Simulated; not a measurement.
Problem. The table gives one normalised radial function P(r) = r R(r) of Fr69+ in [Ar] (r in bohr). All-electron calculation, scalar-relativistic Kohn-Sham, SCAN, spin-polarised, spherical densities, finite nucleus; meta-GGA in the generalised Kohn-Sham scheme; Fermi nuclear charge, rms radius 5.6951 fm. Program: a radial shooting solver on a logarithmic mesh with Libxc functionals.

r              P
0.000891   0.9334
0.001097   1.0738
0.001362   1.2351
0.00169    1.4104
0.002097   1.5962
0.002603   1.7858
0.003205   1.9622
0.003977   2.1237
0.004936   2.2410
0.006127   2.2847
0.007604   2.2177
0.009362   2.0093
0.01162    1.6029
0.01442    0.9718
0.0179     0.1089
0.02204   -0.9041
0.02735   -2.0482
0.03394   -3.1197
0.04212   -3.9014
0.05228   -4.1937
0.06437   -3.9198
0.07989   -3.1374
0.09915   -2.1036
0.1231    -1.1453
0.1527    -0.4868
0.188     -0.1599
0.2334    -0.0350
0.2896    -0.0048
0.3595    -0.0004
0.4461    0.0000

Which n and l does it have? It may be an empty orbital.

Solution. n = 2, l = 0: the number of nodes gives n - l - 1 = 1, the rise at small r (about r^(l+1), flatter next to the nucleus through relativity) gives l, and the extent must fit the shell. The curve is that of 2s. 2s: eigenvalue -24172 eV, 1 radial node at r = 0.0183 bohr, <r> = 0.0617 bohr, 90 % of the charge inside 0.0960 bohr.

Run time: the run behind this needed 0.18 s (wall time) on one thread (processor not recorded).
